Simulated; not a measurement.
Spin states of W(O)2Cl ([O]=[W](=[O])[Cl]). Each multiplicity (2, 4) was relaxed separately from this start (or a copy with other small noise):

```xyz
4

W      0.0919    -0.0362     0.0927
O      1.6494    -0.4747    -0.3760
O     -0.6966    -0.8295     1.3909
Cl    -1.0448     1.3404    -1.1076
```

Charge 0. Energies are electronic, without zero-point terms. Only these multiplicities were tried. The multiplicity alone is fixed; the spatial state is the one that the search reached.

Problem. Which multiplicity is lowest with B3LYP (VWN5)/def2-TZVP with def2 ECPs (unrestricted), and by how much?

Solution. Doublet < quartet. The doublet lies lowest; the quartet follows 67.8 kcal/mol above it.

```json
[
 {"state": "doublet", "ΔE (kcal/mol)": "0.0", "<S²>": "0.76", "point group": "Cs", "bonding": "same bonds, pyramidal, angles summing to 352°", "Hessian": "minimum"},
 {"state": "quartet", "ΔE (kcal/mol)": "67.8", "<S²>": "3.76", "point group": "Cs", "bonding": "same bonds, trigonal planar", "Hessian": "minimum"}
]
```

- doublet: distances W1–O2 1.711 Å, W1–O3 1.711 Å, W1–Cl4 2.289 Å; angles at W1 111, 120, 120°.
- quartet: distances W1–O2 1.937 Å, W1–O3 1.697 Å, W1–Cl4 2.301 Å; angles at W1 117, 120, 123°.

Spin–orbit coupling is left out, which matters for heavy atoms.
